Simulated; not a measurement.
The numbers below are computed, except where a source is named.
Ionisation of the hassium ion Hs2+, [Rn] 5f14 6d5 7s1, to [Rn] 5f14 6d4 7s1 as the strength of local exchange is varied. Level of theory: Dirac Kohn-Sham, Slater X-alpha exchange (alpha = 2/3 is LDA exchange), no correlation, spin-unpolarised, spherical densities, finite nucleus; open shells fill j = l - 1/2 first; Fermi nuclear charge, rms radius 5.97 fm (estimated from 0.836 A^(1/3) + 0.57 fm) (a radial shooting solver on a logarithmic mesh with Libxc functionals).

alpha  E(Hs2+) (hartree)  exchange (hartree)  IE (eV)  -e of the level emptied (eV)  <r> of it (bohr)
0.667        -42828.3156           -619.9260   25.880                20.601 (6d5/2)             1.974
0.781        -42934.4058           -727.7416   27.660                22.261 (6d5/2)             1.926
0.864        -43011.8178           -806.5802   28.998                23.515 (6d5/2)             1.894
0.956        -43097.7921           -894.3034   30.522                24.948 (6d5/2)             1.859
1.032        -43168.9477           -967.0368   31.812                26.165 (6d5/2)             1.832

NIST Atomic Spectra Database: 29.3 +/- 0.5 eV (semi-empirical). The Delta-SCF value meets it near alpha = 0.88. Spin polarisation and multiplet splitting are left out, so open shells lie too high by an amount that depends on their filling.

Beside tabulated values, note that spin-unpolarised runs miss the spin-polarisation part of the exchange energy of open shells.

Time and hardware: 10 timed runs behind this needed 0.2 to 0.22 s of wall time each (median 0.21 s), on one thread (processor not recorded).
